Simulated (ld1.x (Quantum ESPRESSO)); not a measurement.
# Which change was made? (Po, TM)

Po (Z = 84), norm-conserving Troullier–Martins (Kleinman–Bylander form), made with ld1.x (Quantum ESPRESSO) 7.5 (PBE, scalar-relativistic). Core [Xe] 4f14 5d10, reference 6s2 6p2 (charge +2). Waves: 6s (bound): rc 1.45 bohr; 6d channel at 0.35 Ry: rc 1.75 bohr; 6p (bound): rc 2.05 bohr. Local part: the p channel. Core correction: none.

Cutoffs, loose and tight: the cutoffs (Ry, on a coarse ladder) from which the occupation-weighted sum of valence levels, in a spherical-Bessel basis at the reference potential, stays within 10 and 1 mRy of its value at 400 Ry. They do not see the model core or the augmentation charge, which bear on the density cutoff. Test errors are all-electron minus pseudo excitation energies from the reference, over the configurations 6s2 6p4; 6s2 6p3; 6s2 6p1; 6s2 6p0; 6s1 6p5; 6s0 6p6; 6s1 6p4; variants that change the core or the reference have their own tests.

The base gives: outcome: generated; cutoff, loose: 60 Ry; cutoff, tight: 160 Ry; bound ghosts: d; largest test error (meV): +206.

(1) After one change the result is: outcome: generated; cutoff, loose: 180 Ry; cutoff, tight: over 300 Ry; bound ghosts: d; largest test error (meV): +222. Which change was it?
A. wave 6s (bound): rc 1.45 bohr becomes 6s (bound): rc 1.22 bohr
B. wave 6s (bound): rc 1.45 bohr becomes 6s (bound): rc 1.62 bohr
C. wave 6s (bound): rc 1.45 bohr becomes 6s (bound): rc 0.98 bohr

Results:

(1) A. The others give: wave 6s (bound): rc 1.45 bohr becomes 6s (bound): rc 1.62 bohr → outcome: generated; cutoff, loose: 35 Ry; cutoff, tight: 70 Ry; bound ghosts: d; largest test error (meV): +133 | wave 6s (bound): rc 1.45 bohr becomes 6s (bound): rc 0.98 bohr → outcome: failed: run_pseudo: Errors in PS-KS equation.

Timing: 4 timed runs behind this (1 unconverged or failed) lasted 0.56 to 2.3 s of wall time each, on one thread (processor not recorded).
